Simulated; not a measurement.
Relaxation of ZrBr4 (intended: SMILES [Br][Zr]([Br])([Br])[Br]; every atom displaced at random, sigma 0.20 A). Method: PBE0/def2-TZVP with def2 ECPs, restricted.

Input:
```yaml
crystal:
  periodic: [false, false, false]
  atoms:
    - { symbol: Zr, position_ang: [-0.0482, -0.1513, -0.4455] }
    - { symbol: Br, position_ang: [1.8667, -0.4668, -1.2412] }
    - { symbol: Br, position_ang: [0.7298, 0.0885, 2.4412] }
    - { symbol: Br, position_ang: [-0.9575, 2.132, -0.5221] }
    - { symbol: Br, position_ang: [-1.5908, -1.6025, -0.2324] }
basis:
  gaussian: { orbitals: def2-TZVP }
hamiltonian:
  xc: pbe0
magnetization:
  spin_polarized: false
relax:
  f_tol: 0.004
  max_steps: 150
  escape_saddle: false
```

Output:

```
[...]
integrals: 0.40 GiB planned
1741 factors; integrals over basis functions are off by at most 3.7e-4 eV
mean field: 2.38 GiB planned
mean field evaluation 1: about -281436.2522 eV, gradient 2.1e1 eV
mean field evaluation 2: about -281436.1384 eV, gradient 2.2e1 eV
mean field evaluation 4: about -281437.4959 eV, gradient 9.8e-1 eV
mean field evaluation 8: about -281437.5865 eV, gradient 3.3e-1 eV
mean field evaluation 16: about -281437.5868 eV, gradient 7.2e-5 eV
mean field -281437.58681691 eV, -10342.6405502733 hartree, gradient 7.2e-5 eV, S^2 0.000000; 0 other end points of the search recorded, 0 dependent functions left out
the calculation of the forces begins
reference -281437.58685405 eV, -10342.6405516382 hartree; 76, 76 occupied and 156, 156 virtual orbitals, 1741 factors
relax step   1: F+E_penalty+E_count = -281437.58681691 eV  Δ(F+E_penalty+E_count) = +0.000e0 eV  max|allowed force component| = 1.015e1 eV/Å  Δτ_max = 0.0000 Å  (29 SCF iters, accepted)
these checks for a lower state are left out or cut short: starts, cluster_reference, orbital_swaps, neighbouring_geometries, increment
integrals: 0.40 GiB planned
1741 factors; integrals over basis functions are off by at most 6.8e-4 eV
mean field: 2.36 GiB planned
mean field -281440.86723261 eV, -10342.7611033269 hartree, gradient 2.3e-5 eV, S^2 0.000000; 0 other end points of the search recorded, 0 dependent functions left out
the calculation of the forces begins
reference -281440.86726949 eV, -10342.7611046822 hartree; 76, 76 occupied and 156, 156 virtual orbitals, 1741 factors
relax step   2: F+E_penalty+E_count = -281440.86723261 eV  Δ(F+E_penalty+E_count) = -3.280e0 eV  max|allowed force component| = 3.736e0 eV/Å  Δτ_max = 0.1948 Å  (40 SCF iters, accepted)
these checks for a lower state are left out or cut short: starts, cluster_reference, orbital_swaps, neighbouring_geometries, increment
integrals: 0.40 GiB planned
1741 factors; integrals over basis functions are off by at most 1.0e-3 eV
mean field: 2.41 GiB planned
mean field evaluation 32: about -281441.6234 eV, gradient 1.2e-5 eV
mean field -281441.62338089 eV, -10342.7888912636 hartree, gradient 1.9e-5 eV, S^2 0.000000; 0 other end points of the search recorded, 0 dependent functions left out
the calculation of the forces begins
reference -281441.62341772 eV, -10342.7888926172 hartree; 76, 76 occupied and 156, 156 virtual orbitals, 1741 factors
relax step   3: F+E_penalty+E_count = -281441.62338089 eV  Δ(F+E_penalty+E_count) = -7.561e-1 eV  max|allowed force component| = 2.030e0 eV/Å  Δτ_max = 0.1916 Å  (38 SCF iters, accepted)
these checks for a lower state are left out or cut short: starts, cluster_reference, orbital_swaps, neighbouring_geometries, increment
integrals: 0.40 GiB planned
1745 factors; integrals over basis functions are off by at most 9.3e-4 eV
mean field: 2.36 GiB planned
mean field -281441.83970550 eV, -10342.7968410467 hartree, gradient 2.8e-5 eV, S^2 0.000000; 0 other end points of the search recorded, 0 dependent functions left out
the calculation of the forces begins
reference -281441.83974205 eV, -10342.7968423895 hartree; 76, 76 occupied and 156, 156 virtual orbitals, 1745 factors
relax step   4: F+E_penalty+E_count = -281441.83970550 eV  Δ(F+E_penalty+E_count) = -2.163e-1 eV  max|allowed force component| = 3.408e-1 eV/Å  Δτ_max = 0.1387 Å  (33 SCF iters, accepted)
these checks for a lower state are left out or cut short: starts, cluster_reference, orbital_swaps, neighbouring_geometries, increment
integrals: 0.40 GiB planned
1745 factors; integrals over basis functions are off by at most 9.5e-4 eV
mean field: 2.35 GiB planned
mean field -281441.85377465 eV, -10342.7973580782 hartree, gradient 2.9e-5 eV, S^2 0.000000; 0 other end points of the search recorded, 0 dependent functions left out
the calculation of the forces begins
reference -281441.85381129 eV, -10342.7973594247 hartree; 76, 76 occupied and 156, 156 virtual orbitals, 1745 factors
relax step   5: F+E_penalty+E_count = -281441.85377465 eV  Δ(F+E_penalty+E_count) = -1.407e-2 eV  max|allowed force component| = 4.711e-3 eV/Å  Δτ_max = 0.0250 Å  (34 SCF iters, accepted)
these checks for a lower state are left out or cut short: starts, cluster_reference, orbital_swaps, neighbouring_geometries, increment
integrals: 0.40 GiB planned
1745 factors; integrals over basis functions are off by at most 9.5e-4 eV
mean field: 2.35 GiB planned
mean field -281441.85377750 eV, -10342.7973581829 hartree, gradient 4.5e-5 eV, S^2 0.000000; 0 other end points of the search recorded, 0 dependent functions left out
the calculation of the forces begins
reference -281441.85381414 eV, -10342.7973595295 hartree; 76, 76 occupied and 156, 156 virtual orbitals, 1745 factors
relax step   6: F+E_penalty+E_count = -281441.85377750 eV  Δ(F+E_penalty+E_count) = -2.848e-6 eV  max|allowed force component| = 5.571e-5 eV/Å  Δτ_max = 0.0005 Å  (22 SCF iters, accepted)
integrals: 0.40 GiB planned
1745 factors; integrals over basis functions are off by at most 9.5e-4 eV
mean field: 2.35 GiB planned
mean field evaluation 64: about -281441.8538 eV, gradient 6.8e-3 eV
mean field -281441.85377750 eV, -10342.7973581829 hartree, gradient 4.5e-5 eV, S^2 0.000000; 1 other end points of the search recorded, 0 dependent functions left out
the calculation of the forces begins
reference -281441.85381414 eV, -10342.7973595295 hartree; 76, 76 occupied and 156, 156 virtual orbitals, 1745 factors
Total energy: -281441.85381414 eV, -10342.7973595295 hartree
Atom 0 at     0.000019    -0.000054    -0.000007 Å, force     0.000017     0.000015    -0.000019 eV/Å
Atom 1 at     1.960354    -0.491881    -1.417960 Å, force     0.000037     0.000041    -0.000009 eV/Å
Atom 2 at     0.694180     0.070309     2.368230 Å, force     0.000010    -0.000047     0.000040 eV/Å
Atom 3 at    -0.953610     2.184481    -0.643215 Å, force    -0.000009     0.000002    -0.000050 eV/Å
Atom 4 at    -1.700943    -1.762955    -0.307047 Å, force    -0.000056    -0.000010     0.000038 eV/Å
Dipole moment:     0.000004    -0.000013    -0.000002 e Å
```

Vibrations at the relaxed geometry, end of the output:

```
mean field: 2.35 GiB planned
mean field evaluation 192: about -281441.8538 eV, gradient 8.2e-2 eV
mean field -281441.85379289 eV, -10342.7973587484 hartree, gradient 1.8e-6 eV, S^2 0.000000; 0 other end points of the search recorded, 0 dependent functions left out
the calculation of the forces begins
reference -281441.85382950 eV, -10342.7973600938 hartree; 76, 76 occupied and 156, 156 virtual orbitals, 1746 factors
Total energy: -281441.85383193 eV, -10342.7973601831 hartree
Atom 0 at     0.000019    -0.000054    -0.000007 Å, force     0.000007     0.000040    -0.000001 eV/Å
Atom 1 at     1.960354    -0.491881    -1.417960 Å, force    -0.000154     0.000003     0.000099 eV/Å
Atom 2 at     0.694180     0.070309     2.368230 Å, force    -0.000016    -0.000060    -0.000092 eV/Å
Atom 3 at    -0.953610     2.184481    -0.643216 Å, force     0.000035    -0.000014    -0.000025 eV/Å
Atom 4 at    -1.700943    -1.762955    -0.307047 Å, force     0.000127     0.000030     0.000020 eV/Å
Dipole moment:     0.000004    -0.000013    -0.000002 e Å
Vibrations: 59.96 59.96 71.40 71.40 71.40 231.58 319.29 319.29 319.30 cm⁻¹, zero-point energy 0.094449 eV
```

Outcome: the intended bonds are there; minimum. Bonds are judged by distance (1.2 times the sum of covalent radii, 1.32 for bridging hydrogen, 1.5 where pieces are held stiffly; atoms across a flat four-ring of two O, N, S or halogen bridges, and doubly bridged s-block atoms, are not joined).
